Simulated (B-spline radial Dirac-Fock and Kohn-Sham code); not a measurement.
## Compton profile of Th¹⁹⁺

System: the Th¹⁹⁺ ion in the configuration [Xe] 4f14 5d3.

The computed values come from an atomic code on a B-spline grid: the impulse approximation on configuration-average Dirac-Fock orbitals. pz is in atomic units of momentum; subshell profiles are per electron, for a selection of subshells; open shells are spread over both j values by their weights.

```csv
pz,J total,J 4p1/2,J 4f5/2,J 4f7/2,J 5d5/2
0,4.599,0.0749,0.0485,0.0492,0.133
0.3,4.584,0.0749,0.0485,0.0492,0.133
0.4,4.573,0.0749,0.0485,0.0492,0.133
0.5,4.558,0.0749,0.0485,0.0492,0.133
0.6,4.540,0.0749,0.0485,0.0492,0.133
0.8,4.493,0.0749,0.0485,0.0492,0.133
1,4.430,0.0748,0.0485,0.0492,0.133
1.2,4.353,0.0747,0.0485,0.0492,0.132
1.4,4.260,0.0745,0.0485,0.0492,0.131
1.6,4.153,0.0742,0.0485,0.0491,0.129
1.8,4.034,0.0738,0.0485,0.0491,0.126
2,3.905,0.0732,0.0485,0.0491,0.122
2.5,3.560,0.0712,0.0485,0.0491,0.105
3,3.223,0.0680,0.0484,0.0490,0.0817
4,2.693,0.0583,0.0477,0.0482,0.0368
5,2.338,0.0455,0.0458,0.0462,0.0136
7,1.741,0.0213,0.0376,0.0377,0.00748
10,1.041,0.00630,0.0217,0.0214,0.00404
15,0.5187,0.00487,0.00623,0.00597,0.000600
20,0.2953,0.00230,0.00162,0.00151,0.000508
30,0.1181,0.000333,0.000125,0.000113,0.000204
40,0.05668,0.000291,1.35e-05,1.16e-05,5.13e-05
60,0.01860,0.000130,< 1e-6,< 1e-6,3.69e-06
100,0.004329,1.64e-05,< 1e-6,< 1e-6,< 1e-6
```

J(0) = 4.599. The 5p3/2 subshell gives the largest part, 14 %.

Mean momentum ⟨p⟩ by subshell (a.u.): 1s1/2 107, 2s1/2 38.0, 2p1/2 49.4, 2p3/2 40.3, 3s1/2 18.9, 3p1/2 22.5, 3p3/2 19.8, 3d3/2 23.8, 3d5/2 22.9, 4s1/2 10.1, 4p1/2 11.4, 4p3/2 10.2, 4d3/2 11.5, 4d5/2 11.1, 4f5/2 12.2, 4f7/2 12.0, 5s1/2 5.26, 5p1/2 5.71, 5p3/2 5.27, 5d3/2 5.58, 5d5/2 5.46.
